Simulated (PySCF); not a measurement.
A mixed set of molecules. Computed, not measured: TDDFT CAM-B3LYP/def2-SVPD, vertical, gas phase, core orbitals frozen in the response in PySCF. Geometries: PBE0-D3(BJ)/def2-SVP; one conformer of each isolated species. Triplets are in the Tamm–Dancoff approximation. Atoms past krypton carry core potentials; spin–orbit coupling is left out. Ions are computed without counter-ions or solvent.

Question: Rank by computed HOMO–LUMO gap, highest first.
A. `N[SiH2]CC[SiH2]O`
B. `O(CC)[SiH2][SiH2]N`
C. `CCO[SiH2]N[SiH3]`
D. `N#[C][Cu-][C]#N`
E. `N#[N]->[Mo](<-[C-]#[O+])(<-[C-]#[O+])(<-[C-]#[O+])(<-[C-]#[O+])<-[C-]#[O+]`
F. `C([SiH2]P)#C`

Answer: A (9.88 eV), C (9.73 eV), F (9.36 eV), B (9.20 eV), D (8.83 eV), E (6.98 eV).

```tsv
SMILES	gap (eV)	S1 (eV)	f (S1)	HOMO (eV)	LUMO (eV)	T1 (eV)	S1 mainly
N[SiH2]CC[SiH2]O	9.88	6.81	0.023	-9.13	0.74	6.46	H-1→L (66%)
CCO[SiH2]N[SiH3]	9.73	6.36	0.007	-8.72	1.01	6.04	H→L (93%)
C#C[SiH2]P	9.36	5.86	0.000	-8.77	0.60	4.80	H→L+1 (32%)
CCO[SiH2][SiH2]N	9.20	5.80	0.007	-8.64	0.55	5.38	H→L (93%)
N#[C][Cu-][C]#N	8.83	5.35	0.082	-4.60	4.22	4.83	H→L/L+1 (≥74%)
N#[N]->[Mo](<-[C-]#[O+])(<-[C-]#[O+])(<-[C-]#[O+])(<-[C-]#[O+])<-[C-]#[O+]	6.98	3.54	0.000	-8.09	-1.12	3.26	H-2→L (93%)
```

H and L stand for HOMO and LUMO. A slash joins orbitals within 0.01 eV of each other, whose weights are summed (≥ marks a lower bound).

Time and hardware: 6 timed runs behind this (TDDFT CAM-B3LYP/def2-SVPD; inputs of 5 to 17 atoms) took 10 s to 9.2 min of wall time each (median 7.1 min), on one thread of Arm Neoverse N1 or Arm Neoverse V1 (where recorded). Some hosts were shared with other jobs, which can slow a run.
